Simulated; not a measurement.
The polonium ion Po4+, 80 electrons, occupied as [Kr] 4d10 4f14 5s2 5p5 5d10 6s2 5f1 (not the ground configuration). Calculated with a radial shooting solver on a logarithmic mesh with Libxc functionals: Dirac Kohn-Sham, exchange-only B88, spin-unpolarised, spherical densities, finite nucleus; open shells fill j = l - 1/2 first; Fermi nuclear charge, rms radius 5.5628 fm.

X-ray form factor f0, the Fourier transform of the density (f0(0) = 80):

sin(theta)/lambda (1/angstrom)  f0 (electrons)
0.05                                    79.243
0.1                                     77.145
0.15                                    74.109
0.2                                     70.553
0.25                                    66.803
0.3                                     63.079
0.4                                     56.183
0.5                                     50.280
0.6                                     45.318
0.8                                     37.468
1                                       31.354
1.25                                    25.310
1.5                                     20.846
2                                       15.731

Cost: the run behind this took 0.15 s (wall time) on one thread (processor not recorded).
